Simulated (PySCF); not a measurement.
Atomic charges by several schemes

C5H14N2Si.
Atom-mapped SMILES: `[CH3:1][N:2]1[CH2:3][CH2:4][N:5]([CH3:6])[SiH:7]1[CH3:8]` (hydrogens: H9, H10, H11 on C1; H12, H13 on C3; H14, H15 on C4; H16, H17, H18 on C6; H19 on Si7; H20, H21, H22 on C8)

Geometry (GFN2-xTB, Å), atoms numbered from 1 in this order:
```
atom  x, y, z in Å
C1     2.5619    0.6447   -0.1286
N2     1.2521    0.0743   -0.2494
C3     1.1619   -1.3288    0.0805
C4    -0.2946   -1.7409   -0.1138
N5    -1.1055   -0.5890    0.1979
C6    -2.5205   -0.7680    0.0723
Si7   -0.2226    0.8822    0.1221
C8    -0.6363    2.1526   -1.2243
H9     2.9585    0.5596    0.8922
H10    3.2575    0.1399   -0.8057
H11    2.5140    1.6976   -0.3941
H12    1.4699   -1.5049    1.1224
H13    1.8258   -1.9100   -0.5694
H14   -0.5571   -2.5772    0.5458
H15   -0.4654   -2.0661   -1.1510
H16   -3.0174    0.1660    0.3200
H17   -2.8710   -1.5458    0.7595
H18   -2.8105   -1.0599   -0.9459
H19   -0.3283    1.5259    1.4495
H20    0.0234    3.0117   -1.1658
H21   -0.5564    1.7388   -2.2250
H22   -1.6499    2.5165   -1.0933
```

Density: PBE0/pcSseg-1 (PySCF); schemes: Mulliken, IAO, Hirshfeld and ESP-fitted. Isolated species at its GFN2-xTB geometry (one conformer only).

Q: Atoms with like bonding are taken together and averaged. Do the Mulliken, IAO, Hirshfeld and ESP-fitted schemes agree on where the charge is highest?

A: All schemes agree: Mulliken Si7 (+1.020); IAO Si7 (+1.137); Hirshfeld Si7 (+0.413); ESP-fitted Si7 (+0.983).

Q: At which atom do the 4 schemes differ most?

A: At Si7: from +0.413 (Hirshfeld) to +1.137 e (IAO), 0.724 e apart.

Q: Tabulate the Mulliken, IAO, Hirshfeld and ESP-fitted charges.

A: In e; atoms taken as equivalent share a row and are averaged (×n: the atom named and its like, n in all):

```json
{"atom": "C1/C6", "environment": "N-methyl carbon", "Mulliken": "-0.043", "IAO": "-0.294", "Hirshfeld": "-0.070", "ESP-fitted": "-0.424"}
{"atom": "N2/N5", "environment": "silicon-bound nitrogen", "Mulliken": "-0.806", "IAO": "-0.519", "Hirshfeld": "-0.182", "ESP-fitted": "-0.289"}
{"atom": "C3/C4", "environment": "sp3 carbon bound to nitrogen", "Mulliken": "+0.016", "IAO": "-0.142", "Hirshfeld": "-0.026", "ESP-fitted": "-0.225"}
{"atom": "Si7", "environment": "SiH silicon", "Mulliken": "+1.020", "IAO": "+1.137", "Hirshfeld": "+0.413", "ESP-fitted": "+0.983"}
{"atom": "C8", "environment": "Si-methyl carbon", "Mulliken": "-0.643", "IAO": "-0.750", "Hirshfeld": "-0.222", "ESP-fitted": "-0.754"}
{"atom": "H9 (×6)", "environment": "methyl hydrogen", "Mulliken": "+0.100", "IAO": "+0.129", "Hirshfeld": "+0.037", "ESP-fitted": "+0.144"}
{"atom": "H12/H14", "environment": "methylene hydrogen", "Mulliken": "+0.104", "IAO": "+0.116", "Hirshfeld": "+0.031", "ESP-fitted": "+0.128"}
{"atom": "H13/H15", "environment": "methylene hydrogen", "Mulliken": "+0.105", "IAO": "+0.119", "Hirshfeld": "+0.032", "ESP-fitted": "+0.131"}
{"atom": "H19", "environment": "Si–H hydrogen", "Mulliken": "-0.130", "IAO": "-0.186", "Hirshfeld": "-0.104", "ESP-fitted": "-0.240"}
{"atom": "H20/H21/H22", "environment": "methyl hydrogen", "Mulliken": "+0.134", "IAO": "+0.156", "Hirshfeld": "+0.040", "ESP-fitted": "+0.169"}
```

Mean size of the charges over all atoms: ESP-fitted 0.261 e, IAO 0.259 e, Mulliken 0.225 e, Hirshfeld 0.080 e. Each set sums to the total charge, 0, to within 0.001 e. The ESP scheme is a least-squares fit of atom-centred charges to the potential on four shells outside the van der Waals surface, with the total charge fixed. The Mulliken scheme gives each basis function's population to the atom it is centred on and halves the overlap population of two atoms between them.

Some averages cover members that differ in this geometry: C1/C6, ESP-fitted -0.454 to -0.395; H13/H15, ESP-fitted +0.111 to +0.150; N2/N5, ESP-fitted -0.308 to -0.270; H12/H14, ESP-fitted +0.110 to +0.145 e.

Q: Sum the charges by element, for elements with more than one atom.

A: 
| element | atoms | Mulliken | IAO | Hirshfeld | ESP-fitted |
| --- | --- | --- | --- | --- | --- |
| C | 5 | -0.697 | -1.623 | -0.415 | -2.053 |
| N | 2 | -1.613 | -1.037 | -0.363 | -0.577 |
| H | 14 | +1.290 | +1.524 | +0.366 | +1.648 |

Q: How many electrons does the IAO scheme count on C1?

A: Its own charge is -0.295 e, so Z − q = 6.295.

The PBE0/pcSseg-1 NMR shielding run behind this (22 atoms in its input) took 75 s of wall time on one thread of Arm Neoverse N1, with a peak memory of 0.88 GiB. The host was shared with other jobs, which can slow a run.
